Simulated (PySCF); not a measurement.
Choosing a molecule for a target property.

Each SMILES stands for a single optimised conformer of the isolated species, non-relativistic unless stated; the electronic structure was computed with PySCF and density fitting.

The conformers computed, where there is a choice (atom-mapped SMILES and torsion angles):
- `[CH3:1][CH:2]([CH3:3])[SH:4]`: H–S4–C2–C1 -62°
- `[PH2:1][CH2:2][P:3]1[CH2:4][CH2:5]1`: P1–C2–P3–C4 7°, H–P1–C2–P3 -87°, H–P1–C2–P3 -179°
- `[CH2:1]=[C:2]([CH2:3][CH3:4])[Si@:5]1([PH2:6])[CH2:7][CH2:8][O:9]1`: C1–C2–C3–C4 115°, C1–C2–Si5–P6 -104°, H–P6–Si5–C2 25°, H–P6–Si5–C2 118°
- `[CH3:1][CH:2]([CH3:3])[O:4][CH2:5][C@@H:6]1[CH2:7][O:8]1`: C1–C2–O4–C5 -163°, C2–O4–C5–C6 175°, O4–C5–C6–C7 -86°
- `[CH2:1]=[CH:2][O:3][Si@:4]([OH:5])([SiH3:6])[C:7](=[CH2:8])[CH3:9]`: C1–C2–O3–Si4 177°, C2–O3–Si4–O5 66°, O3–Si4–C7–C8 -2°, H–O5–Si4–O3 55°
- `[CH:1]#[C:2][SiH2:3][C@H:4]([CH3:5])/[C:6]([C:7]#[N:8])=[CH:9]/[F:10]`: C2–Si3–C4–C5 180°, Si3–C4–C6–C7 73°

The conformers of `ClC1=CCCC1` aren't listed.

Question: Wanted: smallest rotational constant between 2.4 GHz and 4 GHz (GFN2-xTB) and electronic spatial extent ⟨r²⟩ about the centre of nuclear charge below 500 bohr² (B3LYP/def2-SVPD), at GFN2-xTB geometries. Which candidate meets both?
A. `PCP1CC1`
B. `C=C(F)F`
C. `[SiH3]C[SiH3]`
D. `C[C@]1(Cl)C=CC1`
E. `CC(C)S`

Answer: E. Computed values:
```csv
species,smallest rotational constant,electronic spatial extent ⟨r²⟩ about the centre of nuclear charge
PCP1CC1,1.783 GHz,728 bohr²
C[C@]1(Cl)C=CC1,2.134 GHz,658 bohr²
[SiH3]C[SiH3],2.649 GHz,516 bohr²
CC(C)S,3.201 GHz,443 bohr²
C=C(F)F,5.339 GHz,229 bohr²
```

Question: Wanted: lowest singlet excitation between 5.7 eV and 7.3 eV (TDDFT B3LYP/def2-SVPD) and static isotropic polarisability above 40 au (B3LYP/def2-SVPD), at GFN2-xTB geometries. Which candidate meets both?
A. `C=C(F)F`
B. `CC(C)S`
C. `[SiH3]C[SiH3]`
D. `ClC1=CCCC1`

Answer: D. Computed values:
```
      species  lowest singlet excitation  static isotropic polarisability
       CC(C)S                    5.36 eV                          60.7 au
   ClC1=CCCC1                    6.09 eV                          71.4 au
      C=C(F)F                    7.09 eV                          27.7 au
[SiH3]C[SiH3]                    7.50 eV                          68.9 au
```

Question: Wanted: dipole moment above 1.7 D (PBE0/pcSseg-1) and HOMO–LUMO gap below 8 eV (PBE0/pcSseg-1), at GFN2-xTB geometries. Which candidate meets both?
A. `C=CO[Si@](O)([SiH3])C(=C)C`
B. `C#C[SiH2][C@H](C)/C(C#N)=C/F`
C. `CC(C)OC[C@@H]1CO1`
D. `C=C(CC)[Si@]1(P)CCO1`

Answer: B. Computed values:
```
                     species  dipole moment  HOMO–LUMO gap
  C=CO[Si@](O)([SiH3])C(=C)C         1.21 D        6.40 eV
        C=C(CC)[Si@]1(P)CCO1         1.60 D        6.74 eV
           CC(C)OC[C@@H]1CO1         1.80 D        8.85 eV
C#C[SiH2][C@H](C)/C(C#N)=C/F         4.69 D        6.25 eV
```

Wall-clock times: TDDFT B3LYP/def2-SVPD (6 runs, 6 to 13 atoms), 3.8 to 37 s each; PBE0/pcSseg-1 NMR shielding (4 runs, 18 to 22 atoms), 21 to 71 s each. They ran on one thread of various AMD EPYC, Arm Neoverse and Intel Xeon processors (where recorded). This isn't a like-for-like benchmark. Some hosts were shared with other jobs.
